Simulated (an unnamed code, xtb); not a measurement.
C6H9Al: 5 structures ranked

5 gas-phase structures of C6H9Al, from a drawn sample of its isomers (lower ones may exist). Each was relaxed with GFN2-xTB; where two conformers were screened, the lower at r2SCAN-D4/def2-SVP is listed:

A. `C#C[C@@H]1CC[CH2][AlH]1`, a singlet
B. `C#C[C]1([AlH2])CCC1`, a singlet
C. `C1=C[C@@H]2C[C@H]1[CH2][AlH]2`, a singlet
D. `C#C/C(=[CH]/[AlH2])CC`, a singlet
E. `C#C[C@@H]1C[CH2][AlH][CH2]1`, a singlet

Estimate their order in r2SCAN-D4/def2-SVP energy at these geometries, lowest first.

Calculated order at r2SCAN-D4/def2-SVP: C (0.0), A (129.1), E (133.2), D (200.5), B (243.0) kJ/mol. Less than 1 kcal/mol parts A and E, so the order within that pair means little.

Energies above the lowest of each column, in kJ/mol; the last columns are at B3LYP/def2-SVP geometries and were run for some of them only (a dash: not run or not comparable):

| structure | GFN2-xTB | HF/STO-3G | r2SCAN-D4/def2-SVP | B3LYP/def2-SVP | CCSD(T)/def2-SVP + ΔMP2/def2-TZVPP |
| --- | --- | --- | --- | --- | --- |
| C | 0.0 | 0.0 | 0.0 | 0.0 | 0.0 |
| A | 124.4 | 106.9 | 129.1 | 103.8 | 117.8 |
| E | 116.2 | 138.2 | 133.2 | – | – |
| D | 110.3 | 300.1 | 200.5 | – | – |
| B | 109.9 | 251.3 | 243.0 | – | – |

Every level run on C puts it lowest or level with the lowest. Some further structures that were screened fall inside this span and aren't listed. Flexible structures stand in one conformer each, not always the lowest. Frequencies (GFN2-xTB) were run for A, C alone. ΔMP2 is the change of the MP2 energy from the smaller to the larger basis.

Over these structures GFN2-xTB departs from r2SCAN-D4/def2-SVP by 50.1 kJ/mol on average once a common shift is removed. The r2SCAN-D4/def2-SVP energy: about 1.9 s on a shared host (unnamed code).

Hardware for the timed runs behind this: 4 threads of Arm Neoverse V2. The machines were shared, and the unnamed code was a development build.
